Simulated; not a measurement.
Values are calculated unless marked as measured or tabulated.
Cn I, 112 electrons, occupied as [Rn] 5f14 6d10 7s2 (a chosen configuration; the ground configuration is not known). Code: a radial shooting solver on a logarithmic mesh with Libxc functionals. Model: Dirac Kohn-Sham, AM05, spin-unpolarised, spherical densities, finite nucleus; Fermi nuclear charge, rms radius 6.07 fm (estimated from 0.836 A^(1/3) + 0.57 fm).

X-ray form factor f0, the Fourier transform of the density (f0(0) = 112):

sin(theta)/lambda (1/angstrom)  f0 (electrons)
0.05                                   110.599
0.1                                    106.846
0.15                                   101.733
0.2                                     96.176
0.25                                    90.730
0.3                                     85.631
0.4                                     76.629
0.5                                     69.026
0.6                                     62.552
0.8                                     52.264
1                                       44.703
1.25                                    37.879
1.5                                     32.802
2                                       25.015

The calculation behind this needed 0.24 s (wall time) on one thread (processor not recorded).
